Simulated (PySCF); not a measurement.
# Core-level binding energies of `[SiH3]C#C[SiH3]`

Species: C2H6Si2.
Bonds: Si1–C2, C2–C3 (triple), C3–Si4. Hydrogens: H5, H6, H7 on Si1; H8, H9, H10 on Si4.

Level of theory: PySCF 2.14.0, delta-SCF UKS SCAN, pcX-2 on the ionised atom, pcseg-1 elsewhere, spin-free X2C. Each binding energy is the total energy of the core-ionised species, with the hole localised on one atom, minus that of the ground state; both are solved self-consistently, so orbital relaxation is included.

**Question.** What binding energy does each computed site have?

**Answer.** 
| atom(s) | environment | level | binding energy (eV) | 2p1/2 (eV) | count |
| --- | --- | --- | --- | --- | --- |
| Si1/Si4 | SiH3 silicon | Si 2p3/2 | 107.23 | 107.86 | 2 |
| Si1/Si4 | SiH3 silicon | Si 1s | 1847.06 | – | 2 |
| C2/C3 | alkyne carbon | C 1s | 290.03 | – | 2 |

**Question.** Which photon energy gives electrons from Si 2p3/2 of Si1/Si4 a kinetic energy of 50 eV, and what is their de Broglie wavelength?

**Answer.** hν = 107.23 + 50 = 157.23 eV, recoil neglected; λ = 12.264 Å/√(E/eV) = 1.73 Å.

The first atom of each set that the bonding makes equivalent was ionised and stands for the set. The unrestricted hole states depart most from a pure doublet (⟨S²⟩ = 0.75; over 0.85 named) for C 1s of C2/C3 (0.86), which makes this value less certain. For 2p shells one spin-free hole was relaxed; a mean-field spin–orbit operator and the ground-state splitting of the three 2p orbitals were then diagonalised within the shell. The shell's mean is (2 × 2p3/2 + 2p1/2)/3, and the degeneracies 2j + 1 give areas of 2:1. 2p1/2 minus 2p3/2 (ligand field included): Si 0.62 eV. Geometry: PBE0-D3(BJ)/def2-SVP; no solvent, vibrations or thermal averaging.

Time and hardware: the PySCF run behind this (10 atoms in its input) needed 30 s (wall time) on one thread (processor not recorded).
